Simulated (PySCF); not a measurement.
**How methods differ on the ionisation energy of Ds⁹²⁺**

Ds⁹²⁺ [Ar] → Ds⁹³⁺ [Ne] 3s2 3p5 [3p1/2^2 3p3/2^3, M_J = 3/2], as a difference of total energies. Calculation: PySCF 2.14, in an uncontracted even-tempered set (17 s from 44 bohr⁻², ratio 2.4; 15 p from 57 bohr⁻², ratio 2.4; 4 d from 200 bohr⁻², ratio 2.6; 4 f from 290 bohr⁻², ratio 2.6); the two-component X2C-1e Hamiltonian. Correlated levels: 1s2 frozen; the 44 highest virtual spinors dropped. "Screened" scales the spin-orbit matrix elements by Boettger's factors to mimic the two-electron term; Breit and QED terms are absent.

| method | ionisation energy (eV) |
| --- | --- |
| GHF (spin-free) | 15496.1 |
| GMP2 (spin-free) | 15497.5 |
| GHF (screened spin-orbit) | 14863.7 |
| GMP2 (screened spin-orbit) | 14865.0 |

Breit and QED terms and the two-electron picture change are absent.

The spin-free rows lack the spin-orbit shift.

For comparison: 14800 ± 400 eV (theoretical estimate listed by NIST; NIST Atomic Spectra Database, ionization energies).
